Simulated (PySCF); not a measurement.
C₂H₁₀BP.
Atom-mapped SMILES: `[BH3-:1][PH+:2]([CH3:3])[CH3:4]` (hydrogens: H5, H6, H7 on B1; H8 on P2; H9, H10, H11 on C3; H12, H13, H14 on C4)

The calculation used PBE0-D3(BJ)/def2-SVP geometry optimisation, gas phase in PySCF.

Task: Give the optimised bond lengths and angles.

Result: 
```
                  bond  length (bohr)
                 B1–P2          3.603
          P2–C3, P2–C4          3.442
   B1–H5, B1–H6, B1–H7          2.313
                 P2–H8          2.682
C3–H9 and 5 like bonds          2.077
```

Bonds in one row agree within 0.02 bohr and their mean is given. A selection of angles:
```
     angle  degrees
  P2–B1–H5    102.6
  P2–B1–H6    105.5
  H5–B1–H6    113.5
  B1–P2–C3    114.4
  B1–P2–C4    114.8
  B1–P2–H8    115.9
  C3–P2–C4    105.4
  C3–P2–H8    102.4
  P2–C3–H9    112.3
 P2–C3–H10    108.8
 P2–C3–H11    108.2
 H9–C3–H10    109.7
H10–C3–H11    108.0
```

P2 (phosphorus bonded to B, 2 C and H) is distorted tetrahedral (angles from 102.3° to 115.9°). B1 (four-coordinate boron) is distorted tetrahedral (angles from 102.6° to 114.4°).

Stationary, but not proved a minimum.

The PBE0-D3(BJ)/def2-SVP geometry optimisation behind this (14 atoms in its input) took 18 s of wall time on one thread of Arm Neoverse V1, with a peak memory of 0.46 GiB. The host was shared with other jobs, which can slow a run.
